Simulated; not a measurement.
Reactions of C₂H₈AlBO (`[BH2][AlH][CH2]OC`).

Computed with an electronic-structure code on PBE0-D4/def2-TZVP structures; ΔE is electronic, products minus reactants. CCSD(T)/CBS adds triple-zeta CCSD(T) − MP2 to the extrapolated MP2 energy (def2 sets, frozen cores). This one scheme is used for every species. For Ga outer-core shells are correlated without core-valence functions, which leaves a few kJ/mol of doubt a bond. Scalar relativity is left out up to krypton. One conformer a species, not always the lowest.

```tsv
reaction	CCSD(T)/CBS(def2) (eV)
`[BH2][AlH][CH2]OC` + `CCO` → `BOCC` + `CO[CH2][AlH2]`	-1.95
`[BH2][AlH][CH2]OC` + `[OH][Ga]([F])[F]` → `[BH2][Ga]([OH])[F]` + `CO[CH2][AlH][F]`	-1.69
`[BH2][AlH][CH2]OC` + `C[Si](C)(C)F` → `CO[CH2][AlH][F]` + `B[Si](C)(C)C`	?
`[BH2][AlH][CH2]OC` + `C#CS` → `BSC#C` + `CO[CH2][AlH2]`	?
`[BH2][AlH][CH2]OC` + `C=C(O)[SiH3]` → `BOC(=C)[SiH3]` + `CO[CH2][AlH2]`	-1.86
`[BH2][AlH][CH2]OC` + `[OH][AlH][SiH3]` → `[BH2][AlH][OH]` + `CO[CH2][AlH][SiH3]`	-0.03
`[BH2][AlH][CH2]OC` + `C=N` → `BN=C` + `CO[CH2][AlH2]`	-1.59
`[BH2][AlH][CH2]OC` + `[SiH3]S` → `BS[SiH3]` + `CO[CH2][AlH2]`	-1.35
```

Q: Fill in the missing values. (Estimate.)

A: The calculation gave: `[BH2][AlH][CH2]OC` + `C[Si](C)(C)F` → `CO[CH2][AlH][F]` + `B[Si](C)(C)C`: -0.43 eV; `[BH2][AlH][CH2]OC` + `C#CS` → `BSC#C` + `CO[CH2][AlH2]`: -1.02 eV.

Largest T1 diagnostic: 0.016, for `BN=C`.

Wall-clock times of runs on species here (5 to 16 atoms): PBE0-D4/def2-TZVP relaxation (20 runs), 7.5 s to 1.9 min each; PBE0-D4/def2-TZVP vibrational analysis (17 runs), 11 s to 4.7 min each. They ran on 2 to 4 threads of various AMD EPYC, Arm Neoverse and Intel Xeon processors (where recorded). Some hosts were shared with other jobs. The program was a development build.
